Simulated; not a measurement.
CH₃FSSn (`C[S][Sn][F]`). Charge 0, multiplicity 1. Sn: def2 effective core potential. Geometry: relaxed with PBE0-D4/def2-TZVP. It is one conformer, not always the lowest.

```xyz
7

C     0.578   -0.445    0.581
S     0.447   -0.739   -1.206
Sn   -1.252    0.794   -1.968
F    -1.614    1.580   -0.213
H    -0.113    0.333    0.900
H     0.353   -1.376    1.100
H     1.602   -0.147    0.806
```

What is the dipole moment at B3LYP/def2-TZVPP? (Estimate.)

The calculation gave: 1.21 D, with components (-0.09, -0.19, -1.19) D in this frame, pointing from negative to positive charge.

And with PBE, r2SCAN, ωB97M-V? (An estimate is asked.)

Computed: PBE 0.98 D, r2SCAN 0.94 D, ωB97M-V 1.25 D.

Give the Mulliken charges with B3LYP, ωB97M-V, PBE in def2-TZVPP. (Best estimate.)

The calculation gave: 
```json
{"atom": "C1", "B3LYP": "-0.26", "ωB97M-V": "-0.33", "PBE": "-0.26"}
{"atom": "S2", "B3LYP": "-0.34", "ωB97M-V": "-0.30", "PBE": "-0.32"}
{"atom": "Sn3", "B3LYP": "0.73", "ωB97M-V": "0.71", "PBE": "0.66"}
{"atom": "F4", "B3LYP": "-0.51", "ωB97M-V": "-0.51", "PBE": "-0.46"}
{"atom": "H5", "B3LYP": "0.14", "ωB97M-V": "0.15", "PBE": "0.13"}
{"atom": "H6", "B3LYP": "0.12", "ωB97M-V": "0.14", "PBE": "0.12"}
{"atom": "H7", "B3LYP": "0.12", "ωB97M-V": "0.14", "PBE": "0.12"}
```

B3LYP here is the variant with VWN-RPA as its local correlation; programs differ in this.

Wall-clock times of runs on this molecule (7 atoms): PBE0-D4/def2-TZVPP single point, 3.9 s; B97M-V/def2-TZVPP single point, 13 s; wB97M-V/def2-TZVPP single point, 16 s; PBE0-D4/def2-TZVP relaxation, 37 s; PBE0-D4/def2-TZVP vibrational analysis, 2.3 min. They ran on 2 threads (processor not recorded). The program was a development build.
